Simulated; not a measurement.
The numbers below are computed, except where a source is named.
Charge is removed step by step from the 6p3/2 level of the polonium ion Po+, starting from [Hg] 6p(1/2: 2, 3/2: 1). Code: a radial shooting solver on a logarithmic mesh with Libxc functionals. Model: Dirac Kohn-Sham, BLYP, spin-unpolarised, spherical densities, finite nucleus; Fermi nuclear charge, rms radius 5.5628 fm.

removed (e),E - E(0) (eV),eigenvalue (eV),E minus straight line (eV)
0,0.000,-11.735,0.000
0.125,1.527,-12.692,-0.432
0.25,3.173,-13.661,-0.743
0.375,4.942,-14.643,-0.933
0.5,6.835,-15.637,-0.999
0.625,8.852,-16.642,-0.940
0.75,10.996,-17.659,-0.755
0.875,13.267,-18.686,-0.442
1,15.668,-19.725,0.000

Removing the whole electron costs 15.668 eV by Delta-SCF, against 11.735 eV from minus the eigenvalue at the starting occupation. Slater's transition state (half an electron removed) gives 15.637 eV. Integrating minus the eigenvalue over the occupation (Janak's theorem) gives 15.668 eV. The mean slope of the eigenvalue, de/dn, is 7.99 eV per electron. Ionisation energy of Po+ in the NIST Atomic Spectra Database: 19 eV (semi-empirical).

Beside tabulated values, note that spin-unpolarised runs miss the spin-polarisation part of the exchange energy of open shells.

Cost: 9 timed runs behind this needed 0.19 s of wall time each, on one thread (processor not recorded).
